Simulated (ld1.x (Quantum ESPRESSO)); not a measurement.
**Se (Z = 34) PAW: all-electron and pseudo phase curves**

ld1.x (Quantum ESPRESSO) 7.5 input, shortened:

```
&input
   title='Se', zed=34., rel=1, dft='PBESOL', iswitch=3,
   config='[Ar] 3d10 4s2 4p4 4d-2'
 /
 &inputp
   pseudotype=3, lpaw=.true., tm=.true., lloc=-1, rcloc=1.35,
   nlcc=.false.,
   which_augfun='PSQ', rmatch_augfun=1.25
 /
6
4S  1  0   2.00   0.00  1.45  1.70  0.0
4S  1  0   0.00  -0.95  1.45  1.70  0.0
4P  2  1   4.00   0.00  1.75  2.00  0.0
4P  2  1   0.00   0.90  1.75  2.00  0.0
4D  3  2  -2.00   0.40  1.45  1.75  0.0
4D  3  2  -2.00   1.90  1.45  1.75  0.0
 &test
   configts(1)='4s2 4p4'
 /
```

The phase is arctan(r·u′/u) with u = r·R(r), unwrapped; energies in Ry, scanned from -3 to 5 Ry. A pole is an energy at which the radial function vanishes at the test radius. The pseudo phase is shifted by a multiple of π to meet the all-electron one at the reference energy, and phase errors are pseudo minus all-electron; the curves can meet again beyond the range given. Levels narrower than the energy grid can be missing from the lists of poles.

| channel | radius (bohr) | reference energy (Ry) | poles, all-electron | poles, pseudo | unbroken range about the reference energy with phases within 0.05 rad | phase error 1 Ry above the reference energy (rad) |
| --- | --- | --- | --- | --- | --- | --- |
| s | 2.21 | -1.27 | 0.08 | 0.08 | below 3.6 | -0.000 |
| p | 2.21 | -0.48 | 1.52 | 1.52 | the whole range | +0.000 |
| d | 2.21 | 0.40 | 4.03 | -0.13, 4.08 | above -0.1 | +0.001 |

Note: ghost state, extra bound levels that the all-electron valence spectrum of the same l lacks: d at -2.07 eV. A true bound ghost makes a file unfit for plane-wave use.

Phases in the d channel:

```csv
E (Ry),all-electron,pseudo
-3.00,1.327,4.458
-2.52,1.303,4.438
-2.04,1.276,4.412
-1.56,1.240,4.377
-1.08,1.192,4.330
-0.60,1.121,4.258
-0.12,1.004,1.080
0.36,0.784,0.784
0.84,0.301,0.302
1.32,-0.497,-0.496
1.80,-1.030,-1.030
2.28,-1.275,-1.274
2.76,-1.403,-1.403
3.24,-1.484,-1.482
3.72,-1.541,-1.538
4.20,-1.586,-1.581
4.68,-1.626,-1.617
```

The calculation behind this needed 3.6 s (wall time) on one thread (processor not recorded).
